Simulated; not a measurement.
`[CH3][Ti]([OH])([Cl])[Cl]` + HCl → `[CH3][Ti]([Cl])([Cl])[Cl]` + H₂O  (ligand exchange at a Ti–O bond)

Gas-phase electronic energies from the program, PBE0-D4/def2-TZVP geometries. CCSD(T)/CBS adds triple-zeta CCSD(T) − MP2 to the extrapolated MP2 energy (def2 sets, frozen cores). This one scheme is used for every species. Functionals use def2-TZVPP. For Ti outer-core shells are correlated without core-valence functions, which leaves a few kJ/mol of doubt a bond. Scalar relativity is left out up to krypton. One conformer a species, not always the lowest.

`[CH3][Ti]([OH])([Cl])[Cl]`:

Cartesian coordinates in Å:
```
C -0.806 -0.897 -0.580
Ti 0.576 0.197 0.436
O 0.195 1.867 0.065
Cl 0.294 -0.295 2.557
Cl 2.531 -0.430 -0.341
H -0.710 -0.678 -1.647
H -0.628 -1.959 -0.393
H -1.803 -0.613 -0.229
H 0.351 2.808 0.133
```

HCl:

Cartesian coordinates in Å:
```
Cl -0.146 0.418 0.461
H 0.146 -0.418 -0.461
```

`[CH3][Ti]([Cl])([Cl])[Cl]`:

Z-matrix (Å, degrees):
```
C
Ti 1 2.022
H 1 1.094 2 108.5
H 1 1.094 2 108.5 3 120.0
H 1 1.094 2 108.5 3 -120.0
Cl 2 2.177 1 105.0 3 180.0
Cl 2 2.177 1 105.0 3 -60.0
Cl 2 2.177 1 105.0 3 60.0
```

H₂O:

Z-matrix (Å, degrees):
```
O
H 1 0.960
H 1 0.960 2 105.1
```

```tsv
level	ΔE (kcal/mol)
r2SCANh-D4	-5.4
PBE-QIDH	-6.1
r2SCAN	-5.2
MP2/def2-QZVPP	-7.6
```

**Question.** What does CCSD(T)/CBS give? (An estimate is asked.)

**Answer.** The calculation gave: -6.0 kcal/mol. The listed levels differ from it by 0.6, -0.1, 0.8, -1.6 kcal/mol.

Largest T1 diagnostic among the species: 0.022, so the coupled-cluster value is less sure than usual.

Leaving LDA and LC-ωPBE aside and taking each functional with its dispersion term where it has one, the values, not all of them listed here, spread over 3.3 kcal/mol, from PBE-QIDH to CAM-B3LYP-D4. LDA lies +1.0 kcal/mol from PBE without D4. In def2-TZVPP, CCSD(T) changes the Hartree–Fock value by −1.0 kcal/mol (the triples alone add −0.8 kcal/mol) and MP2 changes it by −3.2 kcal/mol. At CCSD(T), def2-SVP lies +5.4 kcal/mol from the extrapolated value and def2-TZVPP +1.4 kcal/mol.

CCSD(T)/CBS has its own doubt, a few kJ/mol and more with outer-core shells, so smaller differences from it don't rank the levels.

Wall times of runs on species here (2 to 9 atoms): CCSD(T)/def2-QZVPP single point (2 runs), 0.95 to 1.4 s each on 2 threads; CAM-B3LYP-D4/def2-TZVPP single point (4 runs), 0.25 to 5.5 s each on 2 to 4 threads; B3LYP-D4/def2-TZVPP single point (4 runs), 0.25 to 6.5 s each on 2 to 4 threads; CCSD(T)/def2-SVP single point (4 runs), 0.1 to 8 s each on 2 to 4 threads; MP2/def2-QZVPP single point (2 runs), 21 s each on 4 threads; CCSD(T)/def2-TZVPP single point (4 runs), 0.25 s to 3.6 min each on 2 to 4 threads. They ran on AMD EPYC 7R43 or Intel Xeon Platinum 8488C (where recorded). Some hosts were shared, so the times are rough. The program was a development build.
